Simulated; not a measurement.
Reactions of `N=[CH][GeH2][CH2]Cl`.

Calculated with an electronic-structure code (gas phase, PBE0-D4/def2-TZVP geometries, no zero-point term in ΔE). CBS: MP2 limit from def2 TZ/QZ plus the TZ coupled-cluster correction, frozen cores. This one scheme is used for every species. For Ge, Se outer-core shells are correlated without core-valence functions, which leaves a few kJ/mol of doubt a bond. Scalar relativity is left out up to krypton. One conformer a species, not always the lowest.

Q: Order these by ΔE at CCSD(T)/CBS, lowest first. (An estimate is asked.)
A. `N=[CH][GeH2][CH2]Cl` + `C[SiH](S)Cl` → `N=[CH][GeH2][SH]` + `C[SiH](Cl)CCl`
B. `N=[CH][GeH2][CH2]Cl` + H₂Se → `Cl[CH2][GeH2][SeH]` + `C=N`
C. `N=[CH][GeH2][CH2]Cl` → `C[N](C)[Ge][Cl]`
D. `N=[CH][GeH2][CH2]Cl` → `[GeH2]` + `N=CCCl`
E. `N=[CH][GeH2][CH2]Cl` + H–F → `[F][GeH2][CH2]Cl` + `C=N`
F. `N=[CH][GeH2][CH2]Cl` → `C=[CH][GeH]([NH2])[Cl]`
G. `N=[CH][GeH2][CH2]Cl` + `OCF` → `N=COCF` + `Cl[CH2][GeH3]`
H. `N=[CH][GeH2][CH2]Cl` + NH₃ → `[NH2][GeH2][CH2]Cl` + `C=N`

A: C (-228.2 kJ/mol), F (-210.8 kJ/mol), B (-78.7 kJ/mol), E (-70.3 kJ/mol), H (-22.4 kJ/mol), A (-3.4 kJ/mol), G (+15.4 kJ/mol), D (+148.1 kJ/mol).

Largest T1 diagnostic: 0.014, for `C[N](C)[Ge][Cl]`.

Wall-clock times of runs on species here (2 to 11 atoms): PBE0-D4/def2-TZVP relaxation (18 runs), 0.76 to 88 s each; PBE0-D4/def2-TZVP vibrational analysis (11 runs), 1.2 s to 8.3 min each. They ran on 2 to 4 threads of various AMD EPYC, Arm Neoverse and Intel Xeon processors (where recorded). Some hosts were shared, and the program was a development build.
